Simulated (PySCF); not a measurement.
# Excitation energy of Ra⁺ by level of theory

Ra⁺ [Rn] 7s1 (2S) → Ra⁺ [Rn] 7p1 (2P), as a difference of total energies. Calculation: PySCF 2.14, in aug-cc-pwCVTZ-X2C (12s11p9d5f, 125 functions); scalar relativity by spin-free X2C-1e. Correlated levels: valence and next inner shell: [Xe] 4f14 5d10 frozen. The calculations carry no spin-orbit coupling.

```csv
method,excitation energy (eV)
UHF,2.723
MP2 (valence and next inner shell),3.013
SCS-MP2 (valence and next inner shell),2.951
CCSD (valence and next inner shell),2.985
CCSD(T) (valence and next inner shell),3.005
```

Question: How much does correlation contribute at CCSD(T) (valence and next inner shell)?

Answer: 3.005 − (2.723) = 0.282 eV, measured against UHF.

Errors of the correlated levels include the incompleteness of this basis and the frozen core.

For comparison: 3.049 eV (measured; NIST levels, between the centres of gravity of the two terms).
